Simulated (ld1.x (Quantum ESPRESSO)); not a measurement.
berkelium (Bk): PAW pseudisation with LDA (PZ), scalar-relativistic reference atom.

The input file (ld1.x (Quantum ESPRESSO) 7.5):

```
&input
   title='Bk', zed=97., rel=1, dft='PZ', iswitch=3,
   config='[Rn] 5f8 6d1 7s1 7p1',
   nld=3, rlderiv=3.80, eminld=-6.0, emaxld=5.0, deld=0.02
 /
 &inputp
   pseudotype=3, lpaw=.true., tm=.true., lloc=-1, rcloc=1.85,
   nlcc=.true., new_core_ps=.true.,
   which_augfun='PSQ', rmatch_augfun=1.65,
   file_pseudopw='Bk.UPF', file_wfcaegen='ae.wfc', file_wfcncgen='nc.wfc', file_beta='beta', file_chi='chi', file_wfcusgen='us.wfc'
 /
6
6S  1  0   2.00   0.00  1.65  1.90  0.0
7S  2  0   1.00   0.00  1.65  1.90  0.0
6P  2  1   6.00   0.00  2.70  3.50  0.0
7P  3  1   1.00   0.00  2.70  3.50  0.0
6D  3  2   1.00   0.00  2.45  3.10  0.0
6D  3  2   0.00   4.65  2.45  3.10  0.0
 &test
   configts(1)='6s2 6p6 6d1 7s1 7p1'
 /
```

Command:

```bash
ld1.x < Bk.in > Bk.out
```

Resulting log (shortened: banner, matrices, multipoles, cross overlaps and the repeated all-electron block are left out):

```
[... start of the log left out ...]
     s(7S/7S) =  1.000000  <r> =   3.6383  <r2> =   14.9821  r(max) =   3.1199
     s(7P/7P) =  1.000000  <r> =   5.5126  <r2> =   34.7611  r(max) =   4.5965

     ------------------------ End of All-electron run ------------------------

     --------------------- Generating PAW atomic setup --------------------

      Generating local potential from pseudized AE potential:
      Matching radius rcloc =   1.8500

      Local pseudo, rcloc= 1.869 Estimated cut-off energy=     7.17 Ry

      Computing core charge for nlcc:

       r > 1.18 : true rho core
      Core charge pseudized with two Bessel functions
      Integrated core pseudo-charge :  29.43
      Wfc-us  6S rcutus= 1.916  Estimated cut-off energy=    14.81 Ry
      Wfc-us  7S rcutus= 1.916  Estimated cut-off energy=    28.78 Ry
      Wfc-us  6P rcutus= 3.491  Estimated cut-off energy=     7.43 Ry
      Wfc-us  7P rcutus= 3.491  Estimated cut-off energy=     5.73 Ry
      Wfc-us  6D rcutus= 3.081  Estimated cut-off energy=    12.08 Ry
      Wfc-us  6D rcutus= 3.081  Estimated cut-off energy=    14.87 Ry

     Required augmentation: PSQ   radius:    1.650000
      Problem with multipole  2  0:  2  0 l3=  0      0.0000109

     Q pseudized with Bessel functions
     Expected ecutrho=     141.5157 due to l1=  2   l2=  2

 %%%%%%%%%%%%%%%%%%%%%%%%%%%%%%%%%%%%%%%%%%%%%%%%%%%%%%%%%%%%%%%%%%%%%%%%%%%%%%
     Error in routine new_paw_hamiltonian (1):
     negative rho
 %%%%%%%%%%%%%%%%%%%%%%%%%%%%%%%%%%%%%%%%%%%%%%%%%%%%%%%%%%%%%%%%%%%%%%%%%%%%%%

     stopping ...
```

The run stopped because the spherical valence density built from the smooth waves and the augmentation charge turned negative at some radius.

The run took about 0.2 s on one core of a shared server CPU.
